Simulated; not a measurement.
Results of a calculation; reference values are marked as such.
Question: All-electron atom: Pa+ in [Rn] 5f1 7s2 7p1 (not the ground configuration). Code: a radial shooting solver on a logarithmic mesh with Libxc functionals. Model: Dirac Kohn-Sham, PBE, spin-unpolarised, spherical densities, finite nucleus; open shells are shared between the two j in proportion to 2j + 1; Fermi nuclear charge, rms radius 5.6995 fm. Some entries of the table are withheld. Estimate them.

| orbital | occ. | eigenvalue (eV) | <r^2> (bohr^2) | <r> (bohr) |
|---|---|---|---|---|
| 1s1/2 | 2 | -112643.3 | 0.0002703 | 0.01388 |
| 2s1/2 | 2 | -20963.66 | 0.003988 | 0.05750 |
| 2p1/2 | 2 | (1) | 0.002751 | 0.04661 |
| 2p3/2 | 4 | (2) | 0.003918 | 0.05670 |
| 3s1/2 | 2 | -5282.649 | 0.02579 | 0.1497 |
| 3p1/2 | 2 | -4943.569 | 0.02317 | 0.1406 |
| 3p3/2 | 4 | -4110.884 | 0.02931 | 0.1588 |
| 3d3/2 | 4 | -3564.458 | 0.02203 | 0.1370 |
| 3d5/2 | 6 | -3394.488 | 0.02367 | 0.1424 |
| 4s1/2 | 2 | -1346.705 | 0.1200 | 0.3258 |
| 4p1/2 | 2 | (3) | 0.1198 | 0.3242 |
| 4p3/2 | 4 | (4) | 0.1476 | 0.3605 |
| 4d3/2 | 4 | -731.3399 | 0.1476 | 0.3579 |
| 4d5/2 | 6 | -691.5086 | 0.1566 | 0.3688 |
| 4f5/2 | 6 | -368.0342 | 0.1518 | 0.3596 |
| 4f7/2 | 8 | -357.7655 | 0.1563 | 0.3651 |
| 5s1/2 | 2 | -307.7302 | 0.5211 | 0.6827 |
| 5p1/2 | 2 | -248.7354 | 0.5680 | 0.7112 |
| 5p3/2 | 4 | -198.4314 | 0.7001 | 0.7899 |
| 5d3/2 | 4 | -111.6256 | 0.8960 | 0.8884 |
| 5d5/2 | 6 | -104.1633 | 0.9532 | 0.9163 |
| 6s1/2 | 2 | -58.2995 | 2.473 | 1.489 |
| 6p1/2 | 2 | -40.9016 | 3.056 | 1.652 |
| 6p3/2 | 4 | -32.0531 | 3.883 | 1.861 |
| 5f5/2 | 0.428571 | -15.6260 | 2.439 | 1.420 |
| 5f7/2 | 0.571429 | -14.8090 | 2.556 | 1.452 |
| 7s1/2 | 2 | -11.6281 | 14.02 | 3.548 |
| 7p1/2 | 0.333333 | -7.8841 | 19.71 | 4.203 |
| 7p3/2 | 0.666667 | -6.6767 | 24.41 | 4.678 |

Answer: 
(1) 2p1/2 eigenvalue (eV): -20227.25
(2) 2p3/2 eigenvalue (eV): -16602.36
(3) 4p1/2 eigenvalue (eV): -1193.611
(4) 4p3/2 eigenvalue (eV): -977.7612

Time and hardware: the run behind this needed 0.26 s of wall time on one thread (processor not recorded).
